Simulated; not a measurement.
Species: Lv. Configuration: [Rn] 5f13 6d10 7s2 7p5 (a chosen configuration; the ground configuration is not known).

Calculated with a radial shooting solver on a logarithmic mesh with Libxc functionals: Dirac Kohn-Sham, PBEsol, spin-unpolarised, spherical densities, point nucleus; open shells fill j = l - 1/2 first.

Energy parts (hartree):
| part | energy |
|---|---|
| total | -52498.9296 |
| kinetic | 81559.8801 |
| electron-nucleus | -151624.6462 |
| Hartree | 18315.3174 |
| exchange-correlation | -749.4809 |

Orbitals (lengths in bohr, moments of r in powers of bohr; <r^-3> diverges for s and p1/2; r(max) is where P^2 peaks):
orbital  occ.  eigenvalue (hartree)    r(max)   <1/r>  <r^-3>
1s1/2       2             -7847.028  0.004633   215.7       -
2s1/2       2             -1625.872   0.03184   58.50       -
2p1/2       2             -1574.404   0.02023   57.87       -
2p3/2       4             -1080.400   0.03315   29.99   85020
3s1/2       2             -439.4475   0.09270   19.97       -
3p1/2       2             -417.1940   0.08426   19.70       -
3p3/2       4             -296.8012    0.1092   12.28   23530
3d3/2       4             -267.0777   0.08223   12.18    4274
3d5/2       6             -247.7566   0.08812   11.21    2748
4s1/2       2             -128.3989    0.2060   8.350       -
4p1/2       2             -117.9832    0.2009   8.175       -
4p3/2       4             -83.24575    0.2461   5.668    7017
4d3/2       4             -68.67155    0.2321   5.502    1256
4d5/2       6             -63.36799    0.2433   5.152   776.2
4f5/2       6             -44.29879    0.1977   4.945   213.7
4f7/2       8             -42.71939    0.2024   4.815   192.0
5s1/2       2             -35.12888    0.4088   3.837       -
5p1/2       2             -30.50675    0.4126   3.699       -
5p3/2       4             -20.25340    0.4960   2.735    2069
5d3/2       4             -13.99779    0.5093   2.540   339.8
5d5/2       6             -12.59882    0.5316   2.395   205.7
6s1/2       2              -7.36345    0.7942   1.746       -
6p1/2       2              -5.61998    0.8294   1.626       -
5f5/2       6              -5.11310    0.5600   2.062   44.58
5f7/2       7              -4.79351    0.5715   2.009   39.46
6p3/2       4              -3.20533     1.014   1.218   461.2
6d3/2       4              -1.22388     1.161  0.9902   55.78
6d5/2       6              -1.00162     1.225  0.9228   32.00
7s1/2       2              -0.86423     1.697  0.6955       -
7p1/2       2              -0.43810     1.921  0.5804       -
7p3/2       3              -0.16827     2.607  0.3956   41.41

The highest occupied level is 7p3/2 at -4.579 eV. The density falls to 0.001 e/bohr^3 at r = 4.89 bohr.

The calculation behind this needed 0.32 s on one thread (processor not recorded).
